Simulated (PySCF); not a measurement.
A PySCF script (with the pyscf-properties extension) for the NMR shieldings of SMILES Bn1ccc2ccccc21, C8H8BN, on a GFN2-xTB geometry:

```python
import basis_set_exchange as bse
import numpy as np
from pyscf import gto, dft
from pyscf.prop import nmr

atoms = """
B     2.507926   -1.225167   -0.037792
N     1.556185   -0.194701    0.022486
C     1.843076    1.161131    0.137752
C     0.718574    1.907221    0.169294
C    -0.387957    1.000746    0.069651
C    -1.766479    1.176595    0.050070
C    -2.568684    0.059097   -0.059527
C    -2.015268   -1.216231   -0.147072
C    -0.646250   -1.410799   -0.128318
C     0.165868   -0.294157   -0.019544
H     2.158096   -2.334912   -0.133592
H     3.640539   -0.938350    0.010881
H     2.867194    1.478447    0.188974
H     0.653429    2.974272    0.253061
H    -2.194124    2.165615    0.118605
H    -3.642961    0.169923   -0.077906
H    -2.670676   -2.070339   -0.232271
H    -0.227247   -2.402074   -0.196411
"""
names = dict.fromkeys(["B", "N", "C", "H"], "pcSseg-1")
basis = {el: gto.basis.parse(bse.get_basis(n, elements=[el], fmt="nwchem")) for el, n in names.items()}
mol = gto.M(atom=atoms, basis=basis, charge=0, verbose=0)
mf = dft.RKS(mol, xc="PBE0")
mf.grids.level = 2
mf.grids.alignment = dft.numint.BLKSIZE   # the property module wants whole blocks of grid points
mf.conv_tol = 1e-9
mf.kernel()

calc = nmr.RKS(mf)   # GIAO
C = mf.mo_coeff
Co = C[:, mf.mo_occ > 0]
resp = mf.gen_response(singlet=True, hermi=2)
def vind(x):   # induced exchange potential for any number of trial vectors
    d = np.einsum("pi,xij,qj->xpq", C, 2 * x.reshape(-1, C.shape[1], Co.shape[1]), Co, optimize=True)
    return np.einsum("xpq,pi,qj->xij", resp(d - d.transpose(0, 2, 1)), C, Co, optimize=True).ravel()
mo1, _ = nmr.rhf.solve_mo1(calc, with_cphf=vind)
sigma = calc.kernel(mo1)
for i, s in enumerate(sigma):   # ppm
    w = np.linalg.eigvalsh((s + s.T) / 2)
    print("%2d %-2s iso %8.1f  s11 %8.1f  s22 %8.1f  s33 %8.1f" % (i, mol.atom_pure_symbol(i), w.mean(), *w))
```

Task: What are the results?

Result: 
```
 0 B  iso     58.7  s11     14.5  s22     40.5  s33    121.0
 1 N  iso     50.5  s11    -73.8  s22     30.1  s33    195.1
 2 C  iso     45.7  s11    -44.5  s22     66.3  s33    115.2
 3 C  iso     67.9  s11    -20.3  s22     70.7  s33    153.4
 4 C  iso     48.3  s11    -23.5  s22      7.6  s33    160.8
 5 C  iso     61.4  s11    -35.7  s22     46.5  s33    173.5
 6 C  iso     57.3  s11    -51.8  s22     44.9  s33    178.8
 7 C  iso     58.1  s11    -49.9  s22     46.3  s33    177.8
 8 C  iso     68.7  s11    -22.6  s22     47.9  s33    180.8
 9 C  iso     41.0  s11    -47.4  s22     30.5  s33    139.8
10 H  iso     25.5  s11     23.6  s22     24.2  s33     28.8
11 H  iso     26.0  s11     24.8  s22     24.8  s33     28.3
12 H  iso     24.3  s11     20.8  s22     25.1  s33     27.1
13 H  iso     24.7  s11     21.5  s22     25.7  s33     26.9
14 H  iso     23.8  s11     19.2  s22     24.8  s33     27.4
15 H  iso     24.1  s11     20.1  s22     25.2  s33     27.0
16 H  iso     24.1  s11     19.9  s22     25.2  s33     27.1
17 H  iso     23.5  s11     18.2  s22     24.8  s33     27.6
```

These numbers come from an equivalent density-fitted implementation of the same equations, which agrees with the script to about 0.01 ppm for H and up to a few tenths of a ppm for heavy atoms, so last digits may differ.

Size and cost of the density-fitted run: 210 basis functions, 35 s wall time on 1 thread of an Arm Neoverse V2, shared host; peak memory 1 GiB.
